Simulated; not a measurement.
Values are calculated unless marked as measured or tabulated.
Species: the francium ion Fr54+. Configuration: [Ar] 3d10 4s2 4p3. Code: a radial shooting solver on a logarithmic mesh with Libxc functionals. Model: non-relativistic Kohn-Sham, LDA (Slater exchange, Perdew-Wang correlation), spin-unpolarised, spherical densities, point nucleus; relativity is left out, which matters for an element this heavy.

Normalised radial functions P(r) = r R(r), r in bohr:

```
   r/bohr * 2s, o 3p, + 4s (the largest magnitude, 3.94, reaches the edge; | marks zero, & curves that meet)
 0.001816                             o +   *
 0.002346                             o +    *
 0.003006                             o +     *
 0.003883                             |o +      *
 0.005016                             |o +        *
 0.006479                             |o  +        *
 0.008303                             | o +         *
  0.01073                             |  o+        *
  0.01385                             |  + o     *
   0.0179                             | +    &
  0.02293                             +*       o
  0.02963                     *    +  |         o
  0.03827            *           +    |          o
  0.04943    *                  +     |        o
  0.06335  *                     +    |    o
  0.08183     *                    o  +
   0.1057             *   o           |     +
   0.1365           o         *       |        +
    0.175           o              *  |     +
    0.226                o        +  *|
    0.292                 +    o      *
   0.3771               +           o *
   0.4833                     +       &
   0.6243                          +  &
   0.8064                             &
    1.042                             &
    1.335                             &
    1.724                             &
```

2s: eigenvalue -18240.0 eV, 1 radial node at r = 0.0233 bohr, <r> = 0.0728 bohr, 90 % of the charge inside 0.111 bohr. 3p: eigenvalue -6310.6 eV, 1 radial node at r = 0.0750 bohr, <r> = 0.169 bohr, 90 % of the charge inside 0.251 bohr. 4s: eigenvalue -3277.1 eV, 3 radial nodes at r = 0.0221, 0.0823, 0.207 bohr, <r> = 0.344 bohr, 90 % of the charge inside 0.484 bohr.

Timing: the run behind this took 0.11 s (wall time) on one thread (processor not recorded).
